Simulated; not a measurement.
Species: the actinium ion Ac+. Configuration: [Rn] 7s2. Method: non-relativistic Kohn-Sham, PBEsol, spin-polarised, spherical densities, point nucleus; relativity is left out, which matters for an element this heavy; computed with a radial shooting solver on a logarithmic mesh with Libxc functionals.

X-ray form factor f0, the Fourier transform of the density (f0(0) = 88):

| sin(theta)/lambda (1/angstrom) | f0 (electrons) |
|---|---|
| 0.05 | 86.338 |
| 0.1 | 82.518 |
| 0.15 | 78.189 |
| 0.2 | 73.904 |
| 0.25 | 69.753 |
| 0.3 | 65.846 |
| 0.4 | 58.974 |
| 0.5 | 53.102 |
| 0.6 | 47.922 |
| 0.8 | 39.482 |
| 1 | 33.202 |
| 1.25 | 27.047 |
| 1.5 | 22.120 |
| 2 | 15.925 |

Cost: the calculation behind this took 0.34 s of wall time on one thread (processor not recorded).
